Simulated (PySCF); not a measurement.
Can point charges reproduce the dipole moment of `CC[Si]1(OC)CSC1`?

Coordinates (GFN2-xTB, Å) and charges (e) from the PBE0/pcSseg-1 density (PySCF):

| atom | x | y | z | Mulliken | IAO | Hirshfeld | ESP-fitted |
| --- | --- | --- | --- | --- | --- | --- | --- |
| C1 | 2.419 | -0.205 | 0.227 | -0.2734 | -0.4049 | -0.1141 | -0.4697 |
| C2 | 1.236 | 0.743 | 0.036 | -0.6253 | -0.5601 | -0.1583 | +0.0270 |
| Si3 | -0.422 | -0.131 | -0.310 | +1.2793 | +1.2704 | +0.4483 | +0.3756 |
| O4 | -1.617 | 0.859 | -0.787 | -0.6286 | -0.6207 | -0.2228 | -0.3460 |
| C5 | -1.905 | 2.164 | -0.378 | -0.0111 | -0.1965 | -0.0308 | -0.0647 |
| C6 | -0.367 | -1.599 | -1.520 | -0.6504 | -0.6515 | -0.1799 | -0.2528 |
| S7 | -0.456 | -2.820 | -0.155 | -0.0591 | +0.0629 | -0.0296 | -0.2395 |
| C8 | -0.853 | -1.454 | 1.009 | -0.6642 | -0.6623 | -0.1824 | -0.1447 |
| H9 | 2.240 | -0.882 | 1.058 | +0.1240 | +0.1426 | +0.0390 | +0.1227 |
| H10 | 2.576 | -0.803 | -0.667 | +0.1217 | +0.1416 | +0.0403 | +0.1216 |
| H11 | 3.330 | 0.354 | 0.429 | +0.1186 | +0.1427 | +0.0421 | +0.1252 |
| H12 | 1.456 | 1.422 | -0.791 | +0.1423 | +0.1456 | +0.0387 | +0.0511 |
| H13 | 1.136 | 1.366 | 0.927 | +0.1395 | +0.1442 | +0.0378 | +0.0374 |
| H14 | -1.002 | 2.777 | -0.375 | +0.0995 | +0.1278 | +0.0422 | +0.0497 |
| H15 | -2.337 | 2.165 | 0.624 | +0.1037 | +0.1341 | +0.0438 | +0.0823 |
| H16 | -2.625 | 2.582 | -1.081 | +0.1228 | +0.1566 | +0.0514 | +0.0986 |
| H17 | -1.224 | -1.719 | -2.177 | +0.1710 | +0.1638 | +0.0373 | +0.1194 |
| H18 | 0.542 | -1.749 | -2.093 | +0.1615 | +0.1529 | +0.0325 | +0.1277 |
| H19 | -1.898 | -1.525 | 1.303 | +0.1677 | +0.1584 | +0.0334 | +0.0934 |
| H20 | -0.234 | -1.533 | 1.898 | +0.1604 | +0.1525 | +0.0316 | +0.0858 |

Q: Compute μ = Σ q r for each scheme (1 e·Å = 4.803 D) and compare with the dipole of the full density.

A: The full density gives (0.47, 3.58, 0.59) D, 3.66 D in size; dipole vectors point from the negative to the positive end.

```json
{"scheme": "Mulliken", "μx": "0.51", "μy": "4.80", "μz": "0.82", "size (D)": "4.90", "share of the full size (%)": "134", "angle to the full dipole (°)": "1"}
{"scheme": "IAO", "μx": "0.84", "μy": "2.93", "μz": "0.92", "size (D)": "3.18", "share of the full size (%)": "87", "angle to the full dipole (°)": "11"}
{"scheme": "Hirshfeld", "μx": "0.22", "μy": "1.94", "μz": "0.28", "size (D)": "1.97", "share of the full size (%)": "54", "angle to the full dipole (°)": "2"}
{"scheme": "ESP-fitted", "μx": "0.45", "μy": "3.60", "μz": "0.63", "size (D)": "3.69", "share of the full size (%)": "101", "angle to the full dipole (°)": "1"}
```

Q: Which set comes closest?

A: Length of the difference vector: ESP-fitted 0.05 D, IAO 0.82 D, Mulliken 1.24 D, Hirshfeld 1.69 D. Closest: ESP-fitted. The schemes that divide the density aren't constrained to reproduce the dipole.

Q: What is left for the Hirshfeld atoms' own dipoles?

A: The shares of the density sum to the whole, so what Σ q r misses lies in dipoles about the nuclei. The atomic dipoles sum to (0.47, 3.58, 0.59) − (0.22, 1.94, 0.28) = (0.25, 1.64, 0.31) D, 1.69 D in size.

Q: With the origin at the mean of the coordinates, (0.000, 0.001, -0.141) Å, which are the largest single terms, by size, of the ESP-fitted dipole along the direction of the full one?

A: S7 +3.24, C6 +2.23, H17 -1.24, H18 -1.20, H16 +0.97 D; all 20 atoms together +3.69 D. The single terms depend on the origin, their sum doesn't.

Q: Give the size of the full dipole in other units.

A: 3.66 D = 1.439 au = 0.762 e·Å = 12.20 × 10⁻³⁰ C·m.

One conformer (not necessarily the lowest) at the GFN2-xTB geometry, without solvent, vibrations or thermal averaging.

The values belong to the conformer `[CH3:1][CH2:2][Si:3]1([O:4][CH3:5])[CH2:6][S:7][CH2:8]1`: C1–C2–Si3–O4 -169°, C2–Si3–O4–C5 -37°.

Time and hardware: the PBE0/pcSseg-1 NMR shielding run behind this (20 atoms in its input) needed 93 s of wall time on one thread of Arm Neoverse N1, with a peak memory of 1 GiB. The host was shared with other jobs, which can slow a run.
